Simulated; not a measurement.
An input meant for [closo-1-(Me)B6H5]2- (CH8B6²⁻) (charge -2, singlet; atoms displaced at random, 0.08 Å in each coordinate).

```yaml
crystal:
  periodic: [false, false, false]
  atoms:
    - {symbol: B, position_ang: [0.609149, 0.809406, -0.403646]}
    - {symbol: B, position_ang: [-2.381388, -0.400766, 0.777714]}
    - {symbol: B, position_ang: [0.299020, 0.145620, 2.788283]}
    - {symbol: B, position_ang: [-1.015233, -2.769161, 1.930114]}
    - {symbol: B, position_ang: [-0.927976, -2.197945, -1.350186]}
    - {symbol: B, position_ang: [1.938000, -2.010752, 0.520123]}
    - {symbol: C, position_ang: [1.076767, 3.428209, -1.797679]}
    - {symbol: H, position_ang: [2.930843, 2.990486, -2.845771]}
    - {symbol: H, position_ang: [1.139138, 5.083613, -1.070682]}
    - {symbol: H, position_ang: [-0.060983, 3.631824, -3.655331]}
    - {symbol: H, position_ang: [-4.401959, 0.660618, 0.972613]}
    - {symbol: H, position_ang: [0.665798, 0.938844, 4.520264]}
    - {symbol: H, position_ang: [-1.321165, -4.739361, 3.031447]}
    - {symbol: H, position_ang: [-1.825831, -3.085195, -3.061364]}
    - {symbol: H, position_ang: [3.862582, -2.596670, 0.314145]}
basis:
  gaussian: {orbitals: ANO-RCC-VTZP, fitting: {mean_field: def2-universal-jkfit}}
total_charge: -2
hamiltonian: {xc: {name: B3LYP5}}
scf: {omitted_lower_state_checks: [starts]}
output: {forces: true}
```

```sh
$ dft run in.yaml --threads 4 --pin off --events-out ev --progress --plain --max-ram 4787MiB
```

Output, abridged:

```
Functional definition: B3LYP5
669 factors; integrals over basis functions are off by at most 9.5e-1 eV
mean field evaluation 1: about -5138.7920 eV, gradient 6.6e1 eV
mean field evaluation 2: about -4536.5972 eV, gradient 2.7e2 eV
mean field evaluation 4: about -5058.3111 eV, gradient 1.4e2 eV
mean field evaluation 8: about -5176.7815 eV, gradient 1.7e1 eV
mean field evaluation 16: about -5178.7378 eV, gradient 6.9e-2 eV
mean field -5178.73641376 eV, -190.3150529322 hartree, gradient 7.7e-6 eV, S^2 0.000000; 0 other end points of the search recorded, 0 dependent functions left out
reference -5178.73687315 eV, -190.3150698144 hartree; 23, 23 occupied and 299, 299 virtual orbitals, 669 factors
Total energy: -5178.73687315 eV, -190.3150698144 hartree
Relativity: scalar
Atom 0 at     0.609149     0.809406    -0.403646 Å, force     0.187469    -0.223199     0.080067 eV/Å
Atom 1 at    -2.381388    -0.400766     0.777714 Å, force    -0.953541     0.326710     0.489649 eV/Å
Atom 2 at     0.299020     0.145620     2.788283 Å, force    -0.087902     0.813776     1.549721 eV/Å
Atom 3 at    -1.015233    -2.769161     1.930114 Å, force    -0.234197    -0.687512     0.319996 eV/Å
Atom 4 at    -0.927976    -2.197945    -1.350186 Å, force    -0.492927    -0.390508    -1.121182 eV/Å
Atom 5 at     1.938000    -2.010752     0.520123 Å, force     1.632266    -0.314956    -0.488176 eV/Å
Atom 6 at     1.076767     3.428209    -1.797679 Å, force     0.528592     1.574118    -1.251259 eV/Å
Atom 7 at     2.930843     2.990486    -2.845771 Å, force    -1.831974     0.718855     1.126195 eV/Å
Atom 8 at     1.139138     5.083613    -1.070682 Å, force     0.047260    -2.819987    -1.565342 eV/Å
Atom 9 at    -0.060983     3.631824    -3.655331 Å, force     1.190824    -0.008427     1.949884 eV/Å
Atom 10 at    -4.401959     0.660618     0.972613 Å, force     1.502913    -0.854031    -0.099247 eV/Å
Atom 11 at     0.665798     0.938844     4.520264 Å, force    -0.412613    -1.006088    -2.124819 eV/Å
Atom 12 at    -1.321165    -4.739361     3.031447 Å, force     0.225823     1.462883    -0.728278 eV/Å
Atom 13 at    -1.825831    -3.085195    -3.061364 Å, force     0.818775     0.805200     1.648655 eV/Å
Atom 14 at     3.862582    -2.596670     0.314145 Å, force    -2.120768     0.603167     0.214134 eV/Å
Dipole moment:     0.271639    -0.507146     0.821125 e Å
Checks for a lower state left out: starts
```

In this input the coordinates are in bohr but typed as ångström. The run converged. The result belongs to that input, not to the species as meant.

DK, ANO-RCC and x2c sets are all-electron and run with scalar relativity unless a key says otherwise. A multiply charged anion in the gas phase is held together partly by the finite basis. The highest occupied level of an anion often lies above zero with these methods, and sets without diffuse functions describe the outer electron poorly.

Cost: the calculation behind this (15 atoms in its input) took 30 s (wall time) on 4 threads of Intel Xeon at 2.5 GHz. The host was shared, so the time is rough. The program was a development build.
